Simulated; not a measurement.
The structure below was handed to an optimiser as a first guess. Ga3O2, start arrangement: trapezoid, atoms in the order Ga-O-Ga-Ga-O.

```xyz
5

Ga    -2.0349    -0.7082     0.0000
O     -1.0175     1.0622     0.0000
Ga     0.0000    -0.7082     0.0000
Ga     1.0175     1.0622     0.0000
O      2.0349    -0.7082     0.0000
```
Charge 0, spin multiplicity 2.

Task: Where does a relaxation with PBE-D3(BJ)/def2-TZVP, unrestricted take it?

Result: After 11 energy evaluations the energy has fallen by 5.56 eV and the atoms rearrange to a network that is planar, 5 bonds (1 Ga with 1 neighbour, 2 Ga with 2 neighbours, 1 O with 2 neighbours, 1 O with 3 neighbours). Against the start: No longer counted as bonds: Ga1–Ga3 (2.03 → 3.63 Å). The end point (C2v): minimum.

Final geometry:
```xyz
5

Ga    -2.6090     0.2594     0.0000
O     -0.7489     0.0738     0.0000
Ga     0.5824    -1.4787     0.0000
Ga     0.8606     1.3351     0.0000
O      1.9149    -0.1898     0.0000
```

At the end point <S²> = 0.75. The multiplicity was held at 2; other spin states were not compared, and one may lie lower. Bonds are judged by distance (1.2 times the sum of covalent radii, 1.32 for bridging hydrogen, 1.5 where pieces are held stiffly; atoms across a flat four-ring of two O, N, S or halogen bridges, and doubly bridged s-block atoms, are not joined).
